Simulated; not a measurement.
The numbers below are computed, except where a source is named.
Tc, 43 electrons, occupied as [Kr] 4d5 5s2.

Level of theory: scalar-relativistic Kohn-Sham, B86b exchange with PBE correlation, spin-polarised, spherical densities, finite nucleus; open shells are filled with parallel spins first (spin-orbit coupling, left out, can overturn this in heavy ions); Fermi nuclear charge, rms radius 4.4112 fm (a radial shooting solver on a logarithmic mesh with Libxc functionals).

Energy parts (eV):
| part | energy |
|---|---|
| total | -116635.015 |
| kinetic | 120432.022 |
| electron-nucleus | -281083.129 |
| Hartree | 47525.646 |
| exchange-correlation | -3509.555 |

Orbitals (lengths in bohr, moments of r in powers of bohr; <r^-3> diverges for s and p1/2):
orbital  occ.  eigenvalue (eV)      <r^4>  <r^-3>
1s down     1        -20870.35  6.518e-06       -
1s up       1        -20870.34  6.518e-06       -
2s up       1        -2977.419   0.001197       -
2s down     1        -2976.809   0.001197       -
2p up       3        -2664.640  0.0008577    2769
2p down     3        -2664.185  0.0008573    2770
3s up       1        -518.3343    0.06034       -
3s down     1        -518.0245    0.06025       -
3p up       3        -415.6856    0.06618   468.2
3p down     3        -415.3336    0.06600   467.9
3d up       5        -249.6397    0.07039   62.66
3d down     5        -249.0830    0.06997   62.63
4s up       1         -74.3838      2.455       -
4s down     1         -71.2510      2.408       -
4p up       3         -46.4715      3.979   69.09
4p down     3         -43.0827      3.960   70.71
4d up       5          -7.8358      25.55   4.876
5s up       1          -5.5550      226.3       -
4d down     0          -4.5665      43.09   4.570
5s down     1          -4.2675      341.4       -

The highest occupied level is 5s down at -4.267 eV. The configuration is held as typed, so some empty levels lie below it. The electron density at the nucleus is 1.023e+05 e/bohr^3 (large components only). The spin density at the nucleus is -0.314 e/bohr^3 (1s -0.013, 2s -1.126, 3s 0.627, 4s -3.421, 5s 3.619). The density falls to 0.001 e/bohr^3 at r = 4.76 bohr. Summed over all electrons, <r^2> = 59.13 bohr^2, which gives a Langevin (diamagnetic) susceptibility term of -46.8 x 10^-6 cm^3/mol. Spin moment in Bohr magnetons: 5.

Run time: the calculation behind this needed 0.23 s of wall time on one thread (processor not recorded).
